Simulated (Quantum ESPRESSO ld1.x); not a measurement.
Task: Es III, 97 electrons, occupied as [Rn] 5f11. Method: scalar-relativistic Kohn-Sham, LDA (Slater exchange, Perdew-Zunger correlation), spin-polarised, spherical densities, point nucleus; open shells are filled with parallel spins first; computed with ld1.x of Quantum ESPRESSO 7.5. Some entries of the table are withheld. Estimate them.

orbital,occ.,eigenvalue (eV),<1/r> (bohr^-1)
1s down,1,-139289,141.8
1s up,1,-139289,141.8
2s up,1,-26815.5,33.42
2s down,1,-26815.5,33.42
2p up,3,-21610.9,26.55
2p down,3,-21610.9,26.55
3s up,1,-6935.07,12.20
3s down,1,-6934.68,12.21
3p up,3,-5516.65,10.31
3p down,3,-5516.24,10.31
3d up,5,-4432.94,9.472
3d down,5,-4432.61,9.473
4s up,1,-1849.31,5.346
4s down,1,-1849.03,5.346
4p up,3,-1388.04,4.590
4p down,3,-1387.77,4.590
4d up,5,-975.656,4.142
4d down,5,-975.364,4.142
4f up,7,-555.635,3.805
4f down,7,-555.229,3.805
5s up,1,-434.940,2.471
5s down,1,-433.753,2.474
5p up,3,-287.272,2.097
5p down,3,-285.813,2.100
5d up,5,-146.795,(1)
5d down,5,-145.144,(2)
6s up,1,-73.7999,1.044
6s down,1,-72.3834,1.039
6p up,3,-39.8286,0.7998
6p down,3,-38.8296,0.7924
5f up,7,-19.9780,(3)
5f down,4,-18.4436,(4)

Result: 
(1) 5d up <1/r> (bohr^-1): 1.758
(2) 5d down <1/r> (bohr^-1): 1.760
(3) 5f up <1/r> (bohr^-1): 1.182
(4) 5f down <1/r> (bohr^-1): 1.171

Cost: the calculation behind this took 1.1 s on one thread (processor not recorded).
